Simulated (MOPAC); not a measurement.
MOPAC input (MNDO):

```
MNDO 1SCF CHARGE=1 GEO-OK AUX(PRECISION=9) THREADS=1
C2H3

C    -0.60931400 1   -0.07150300 1   -0.00816700 1
C     0.60862300 1   -0.07740300 1    0.00545400 1
H    -1.68778800 1   -0.07517700 1   -0.02039000 1
H     1.68701500 1   -0.09152500 1    0.01735300 1
H     0.00492000 1    1.06014000 1    0.01931100 1
```

Output:

```
 *******************************************************************************
 **                                                                           **
 **                              MOPAC v23.2.5                                **
 **                                                                           **
 *******************************************************************************
 ** MOPAC's Digital Object Identifier: https://doi.org/10.5281/zenodo.6511958 **
 **                                                                           **
 ** Please cite the open-source release paper for use of this MOPAC version:  **
 ** J. E. Moussa and J. J. P. Stewart (2026)                                  **
 ** MOPAC: An open-source semiempirical molecular orbital program             **
 ** J. Open Source Softw., 11(119), 8025, https://doi.org/10.21105/joss.08025 **
 *******************************************************************************

                              MNDO CALCULATION RESULTS

 *******************************************************************************
 *  MNDO       - The MNDO Hamiltonian to be used
 *  GEO-OK     - OVERRIDE INTERATOMIC DISTANCE AND OTHER SAFETY CHECKS
 *
 *
 *
 *                 CHARGE ON SYSTEM = +1
 *
 *
 *
 *  1SCF       - DO 1 SCF AND THEN STOP
 *  AUX        - OUTPUT AUXILIARY INFORMATION
 *******************************************************************************
MNDO 1SCF CHARGE=1 GEO-OK AUX(PRECISION=9) THREADS=1
 C2H3

   ATOM   CHEMICAL          X               Y               Z
  NUMBER   SYMBOL      (ANGSTROMS)     (ANGSTROMS)     (ANGSTROMS)

     1       C         -0.60931400  *  -0.07150300  *  -0.00816700  *
     2       C          0.60862300  *  -0.07740300  *   0.00545400  *
     3       H         -1.68778800  *  -0.07517700  *  -0.02039000  *
     4       H          1.68701500  *  -0.09152500  *   0.01735300  *
     5       H          0.00492000  *   1.06014000  *   0.01931100  *

          CARTESIAN COORDINATES

    NO.       ATOM           X           Y           Z

     1         C         -0.6093     -0.0715     -0.0082
     2         C          0.6086     -0.0774      0.0055
     3         H         -1.6878     -0.0752     -0.0204
     4         H          1.6870     -0.0915      0.0174
     5         H          0.0049      1.0601      0.0193

  H: (MNDO): M.J.S. DEWAR, W. THIEL, J. AM. CHEM. SOC., 99, 4899, (1977)
  C: (MNDO): M.J.S. DEWAR, W. THIEL, J. AM. CHEM. SOC., 99, 4899, (1977)

           Empirical Formula: C2 H3  =     5 atoms

      MOLECULAR POINT GROUP   :   C2v

      RHF CALCULATION, NO. OF DOUBLY OCCUPIED LEVELS = 5

 -------------------------------------------------------------------------------
 MNDO 1SCF CHARGE=1 GEO-OK AUX(PRECISION=9) THREADS=1
 C2H3

     1SCF WAS SPECIFIED, SO BFGS WAS NOT USED
     SCF FIELD WAS ACHIEVED

                              MNDO CALCULATION
                                                       MOPAC v23.2.5 Linux

          FINAL HEAT OF FORMATION =        295.65869 KCAL/MOL =    1237.03597 KJ/MOL

          COSMO AREA              =         68.36 SQUARE ANGSTROMS
          COSMO VOLUME            =         50.76 CUBIC ANGSTROMS

          IONIZATION POTENTIAL    =         19.101750 EV
          HOMO LUMO ENERGIES (EV) =        -19.102 -6.554
          NO. OF FILLED LEVELS    =          5
          MOLECULAR WEIGHT        =         27.0457         POINT GROUP:  C2v

          MOLECULAR DIMENSIONS (Angstroms)

            Atom       Atom       Distance
            H     4    H     3     3.37505
            H     5    H     3     1.14369
            C     2    H     4     0.00000

          SCF CALCULATIONS        =          1

   ATOM   CHEMICAL          X               Y               Z
  NUMBER   SYMBOL      (ANGSTROMS)     (ANGSTROMS)     (ANGSTROMS)

     1       C         -0.60931400  *  -0.07150300  *  -0.00816700  *
     2       C          0.60862300  *  -0.07740300  *   0.00545400  *
     3       H         -1.68778800  *  -0.07517700  *  -0.02039000  *
     4       H          1.68701500  *  -0.09152500  *   0.01735300  *
     5       H          0.00492000  *   1.06014000  *   0.01931100  *

                             CARTESIAN COORDINATES

   1    C       -0.609314000    -0.071503000    -0.008167000
   2    C        0.608623000    -0.077403000     0.005454000
   3    H       -1.687788000    -0.075177000    -0.020390000
   4    H        1.687015000    -0.091525000     0.017353000
   5    H        0.004920000     1.060140000     0.019311000

           Empirical Formula: C2 H3  =     5 atoms

      MOLECULAR POINT GROUP   :   C2v

                  EIGENVALUES
 -45.74368 -28.38640 -23.46673 -21.98393 -19.10175  -6.55390  -6.40128  -6.30121
  -3.34745  -1.98125  -1.62785

              NET ATOMIC CHARGES AND DIPOLE CONTRIBUTIONS

  ATOM NO.   TYPE          CHARGE      No. of ELECS.   s-Pop       p-Pop
    1          C           0.153837        3.8462     1.25826     2.58790
    2          C           0.153836        3.8462     1.25826     2.58790
    3          H           0.244143        0.7559     0.75586
    4          H           0.244143        0.7559     0.75586
    5          H           0.204041        0.7960     0.79596
 DIPOLE           X         Y         Z       TOTAL
 POINT-CHG.     0.004     0.891     0.016     0.891
 HYBRID         0.003     0.611     0.011     0.611
 SUM            0.007     1.503     0.027     1.503

          ATOMIC ORBITAL ELECTRON POPULATIONS

     Atom    s        px        py        pz
    1  C   1.25826   0.95092   0.63714   0.99984
    2  C   1.25826   0.95240   0.63559   0.99991
    3  H   0.75586
    4  H   0.75586
    5  H   0.79596

 **********************
 *                    *
 * JOB ENDED NORMALLY *
 *                    *
 **********************

 == MOPAC DONE ==
```

The dipole moment of an ion depends on the origin.

The geometry given is a B3LYP-D3(BJ)/def2-TZVP minimum.
